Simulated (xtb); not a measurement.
xtb input:

```bash
xtb mol.xyz --gfn 2 --sp --chrg -1 --uhf 2
```
mol.xyz:
```
2

C     -0.00000000    -0.00000000    -0.76527862
F      0.00000000     0.00000000     0.51018575
```

Problem. Which total energy does the run end on?

Solution. -6.76743 Eh (GFN2-xTB).
